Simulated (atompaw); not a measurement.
u(r) = r·R(r): atom against pseudo-atom (curium (Cm))

Columns: radius, all-electron u(r) and pseudo u(r) of the 6d shell (level -23.11 eV) of curium in the configuration [Xe] 4f14 5d10 5f7 6s2 6p6 6d0 7s0 7p0; PBE, scalar-relativistic, PAW (atompaw) scheme, atompaw 4.2.0.5.

| r (bohr) | all-electron | pseudo |
| --- | --- | --- |
| 0.088 | -0.1537 | 0.0004 |
| 0.177 | 0.1030 | 0.0031 |
| 0.265 | 0.2153 | 0.0103 |
| 0.354 | 0.0750 | 0.0239 |
| 0.442 | -0.1291 | 0.0449 |
| 0.531 | -0.2790 | 0.0746 |
| 0.619 | -0.3370 | 0.1124 |
| 0.708 | -0.3144 | 0.1586 |
| 0.796 | -0.2361 | 0.2110 |
| 0.885 | -0.1249 | 0.2694 |
| 0.973 | -0.0018 | 0.3303 |
| 1.062 | 0.1232 | 0.3930 |
| 1.150 | 0.2396 | 0.4539 |
| 1.238 | 0.3446 | 0.5117 |
| 1.327 | 0.4370 | 0.5651 |
| 1.415 | 0.5144 | 0.6115 |
| 1.504 | 0.5787 | 0.6510 |
| 1.592 | 0.6294 | 0.6823 |
| 1.681 | 0.6687 | 0.7061 |
| 1.769 | 0.6969 | 0.7222 |
| 1.858 | 0.7160 | 0.7318 |
| 1.946 | 0.7266 | 0.7355 |
| 2.035 | 0.7302 | 0.7343 |
| 2.123 | 0.7278 | 0.7291 |
| 2.212 | 0.7202 | 0.7204 |
| 2.300 | 0.7086 | 0.7086 |

Q: How many radial nodes do the two functions have?

A: The all-electron 6d function has n − l − 1 = 3; the pseudo-wave has 0, since the states of the same l below it are removed with the core.

Q: Where does each function peak?

A: Outermost all-electron maximum near 2.04 bohr, pseudo maximum near 1.95 bohr (to the table’s step).

Q: Is the pseudo-wave norm-conserving?

A: No, it belongs to a PAW set: the norm inside the radius is not constrained, and the difference is carried by the augmentation charge.

The atompaw run behind this needed 11 s of wall time on one thread (processor not recorded).
